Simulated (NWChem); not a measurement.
|  | SMILES | formula | geometry optimised at |
|---|---|---|---|
| A | [F][GeH]([F])[CH3] | CH4F2Ge | PBE0/def2-SVP |
| B | F[SiH](F)C | CH4F2Si | PBE0/def2-SVP |
| C | [CH3][SnH]([F])[F] | CH4F2Sn | PBE0/def2-SVP |
| D | [OH2]->[Au][Br] | AuH2OBr | PBE0/def2-SVP |

Q: Rank by lowest singlet excitation energy, lowest first, as NWChem gives it at PBE0/def2-SVPD, TDA; def2 core potentials past Kr.

A: D (3.92 eV), C (7.45 eV), A (8.36 eV), B (8.73 eV)
